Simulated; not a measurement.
Reaction (formal exchange of groups at a C–C bond): `CCCCNC` + `C=CCC` → `C=CCCCCC` + `CNC`

Gas-phase electronic energies from the program, PBE0-D4/def2-TZVP geometries. CCSD(T)/CBS adds triple-zeta CCSD(T) − MP2 to the extrapolated MP2 energy (def2 sets, frozen cores). DFT in def2-TZVPP. Each species was taken in one conformer, which may not be the lowest.

`CCCCNC`:

Cartesian coordinates in Å:
```
C -1.352 -1.535 -1.076
C -0.763 -0.230 -1.584
C 0.690 -0.015 -1.180
C 0.933 0.028 0.319
N 0.150 1.062 0.961
C 0.384 1.148 2.384
H -2.363 -1.687 -1.461
H -1.414 -1.547 0.014
H -0.747 -2.393 -1.387
H -1.366 0.604 -1.214
H -0.827 -0.203 -2.677
H 1.053 0.921 -1.624
H 1.313 -0.810 -1.604
H 0.651 -0.931 0.770
H 2.016 0.143 0.506
H 0.349 1.954 0.524
H 0.034 0.231 2.867
H 1.445 1.280 2.658
H -0.185 1.979 2.806
```

`C=CCC`:

Z-matrix (Å, degrees):
```
C
C 1 1.492
C 1 1.525 2 112.5
H 1 1.094 2 109.5 3 122.8
H 1 1.097 2 109.0 3 -120.9
C 2 1.325 1 125.3 3 -120.1
H 2 1.090 1 115.8 3 59.0
H 3 1.093 1 111.1 2 -58.0
H 3 1.092 1 111.2 2 -178.0
H 3 1.092 1 110.9 2 61.6
H 6 1.086 2 121.3 1 -0.7
H 6 1.084 2 121.7 1 179.5
```

`C=CCCCCC`:

```xyz
21

C    -2.084   -1.774    0.867
C    -0.896   -2.022    0.335
C     0.371   -1.315    0.681
C     1.038   -0.659   -0.529
C     0.189    0.403   -1.216
C    -0.218    1.577   -0.333
C     0.954    2.347    0.255
H    -2.968   -2.327    0.570
H    -2.215   -1.009    1.626
H    -0.813   -2.797   -0.428
H     0.175   -0.572    1.461
H     1.076   -2.037    1.112
H     1.994   -0.229   -0.213
H     1.287   -1.437   -1.260
H     0.743    0.785   -2.082
H    -0.717   -0.066   -1.613
H    -0.868    1.223    0.474
H    -0.833    2.259   -0.929
H     0.613    3.222    0.812
H     1.630    2.696   -0.531
H     1.541    1.732    0.942
```

`CNC`:

```xyz
10

C     0.857    0.658    0.542
N     0.435   -0.240   -0.508
C    -0.917   -0.716   -0.326
H     1.860    1.033    0.331
H     0.901    0.114    1.490
H     0.187    1.522    0.690
H     0.519    0.218   -1.406
H    -0.968   -1.334    0.576
H    -1.209   -1.343   -1.171
H    -1.665    0.088   -0.217
```

Q: Is it downhill or uphill in electronic energy at CCSD(T)/CBS, and by how much? (Estimate.)

A: the program gave: Uphill: ΔE = +1.7 kcal/mol.

Q: What do these levels give: PBE0-D4, ωB97M-V, MP2/def2-TZVPP, CCSD/def2-TZVPP, MP2/def2-QZVPP, MP2/CBS(def2)? (An estimate is asked.)

A: The calculation gave: PBE0-D4 1.9, ωB97M-V 1.9, MP2/def2-TZVPP 1.6, CCSD/def2-TZVPP 2.0, MP2/def2-QZVPP 1.5, MP2/CBS(def2) 1.5 kcal/mol.

Largest T1 diagnostic among the species: 0.010.

In def2-TZVPP, CCSD(T) changes the Hartree–Fock value by −1.4 kcal/mol (the triples alone add −0.2 kcal/mol) and MP2 changes it by −1.7 kcal/mol. The D4 term adds −1.1 kcal/mol with B3LYP and −0.7 kcal/mol with PBE0; it sums over pairs of atoms, weighted by their polarisabilities, and B3LYP, whose exchange is more repulsive, gets the larger term.

B3LYP here is the variant with VWN-RPA as its local correlation; programs differ in this.

Wall-clock times of runs on species here (10 to 21 atoms): PBE0-D4/def2-TZVPP single point (4 runs), 1.6 to 10 s each on 2 threads, plus one NVIDIA H100 GPU for 2 of the runs; B97M-V/def2-TZVPP single point (2 runs), 5.5 s each on 2 threads; wB97M-V/def2-TZVPP single point (4 runs), 3.5 to 13 s each on 2 threads, plus one NVIDIA H100 GPU for 2 of the runs; PBE0-D4/def2-TZVP relaxation (4 runs), 10 to 22 s each on 2 threads, plus one NVIDIA H100 GPU for 2 of the runs; CCSD(T)/def2-TZVPP single point (4 runs), 8 to 93 s each on 2 threads, plus one NVIDIA H100 GPU for 2 of the runs; PBE0-D4/def2-TZVP vibrational analysis (2 runs), 67 s to 1.8 min each on 2 threads. The processor was AMD EPYC 7R13 (where recorded). Some hosts and some GPUs were shared, so the times are rough. The program was a development build.
